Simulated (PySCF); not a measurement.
Choosing a molecule for a target property.

All species are isolated and taken at one optimised geometry (atoms past krypton carry core potentials, spin–orbit coupling is left out); the electronic structure was computed with PySCF and density fitting.

The conformers computed, where there is a choice (atom-mapped SMILES and torsion angles):
- `[CH3:1][N:2]([CH3:3])[c:4]1[cH:5][cH:6][n:7]([SiH3:8])[cH:9]1`: C1–N2–C4–C5 -27°

(1) Wanted: HOMO energy between -8.5 eV and -7.3 eV (wB97X-D/def2-SVPD) and HOMO–LUMO gap below 9.8 eV (wB97X-D/def2-SVPD), at PBE0-D3(BJ)/def2-SVP geometries. Which candidate meets both?
A. `C[S](C)->[Cu][F]`
B. `[H][Sn]([H])([H])[N](CC)CC`
C. `[H][Sn]([H])([H])[NH]C(C)(C)C`
D. `CN(C)c1ccn([SiH3])c1`

## Answers

(1) B. Computed values:
```csv
species,HOMO energy,HOMO–LUMO gap
C[S](C)->[Cu][F],-8.66 eV,9.74 eV
[H][Sn]([H])([H])[NH]C(C)(C)C,-8.31 eV,9.85 eV
[H][Sn]([H])([H])[N](CC)CC,-7.72 eV,9.25 eV
CN(C)c1ccn([SiH3])c1,-6.93 eV,8.92 eV
```

Run times: 4 timed runs behind this (TDDFT wB97X-D/def2-SVPD; inputs of 11 to 21 atoms) took 86 s to 5.2 min of wall time each, on one thread of various AMD EPYC, Arm Neoverse and Intel Xeon processors. The hosts were shared, so the times are rough.
